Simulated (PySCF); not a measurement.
Intended: C2H6O, charge +1, doublet, at a GFN2-xTB geometry (a state made from the parent by changing its charge; the spin is typed, not shown lowest), PySCF with MP2/3-21G.

Input for PySCF:
```python
from pyscf import gto, scf, mp

mol = gto.M(
    atom='''
C 
C  1 1.486183
O  2 1.347200 1 120.197933
H  1 1.087284 2 111.327202 3 -179.999999
H  1 1.098224 4 108.707237 2 123.623049
H  1 1.098224 4 108.707236 5 112.753902
H  2 1.126268 3 107.101398 1 -129.099463
H  2 1.126268 7 95.759666 3 109.892768
H  3 0.975099 2 116.335460 7 -129.099463
''',
    basis='3-2g',
    charge=1,
    spin=1,
    verbose=3,
)

mf = scf.UHF(mol)
mf.kernel()

pt = mp.MP2(mf)
pt.kernel()
print('E(MP2) = %.10f' % pt.e_tot)
```

The log (banner, timings and long lists left out):

```
Traceback (most recent call last):
  File "site-packages/pyscf/gto/basis/__init__.py", line 695, in load
  File "site-packages/basis_set_exchange/api.py", line 213, in get_basis
  File "site-packages/basis_set_exchange/api.py", line 84, in _get_basis_metadata
KeyError: 'Basis set 3-2g does not exist'

During handling of the above exception, another exception occurred:

Traceback (most recent call last):
  File "input.py", line 3, in <module>
  File "site-packages/pyscf/gto/mole.py", line 119, in M
  File "site-packages/pyscf/gto/mole.py", line 2563, in build
  File "site-packages/pyscf/gto/mole.py", line 458, in format_basis
  File "site-packages/pyscf/gto/mole.py", line 493, in converter
  File "site-packages/pyscf/gto/mole.py", line 486, in load
  File "site-packages/pyscf/gto/basis/__init__.py", line 698, in load
pyscf.lib.exceptions.BasisNotFoundError: 3-2g
```

Question: What went wrong, and how is it mended?

Answer: The basis name is misspelt as 3-2g. The run stops with an error: `pyscf.lib.exceptions.BasisNotFoundError: 3-2g`. Mend: type 3-21G.
```diff
 ''',
-    basis='3-2g',
+    basis='3-21g',
     charge=1,
```
The mended run converges to -153.16091 Eh.
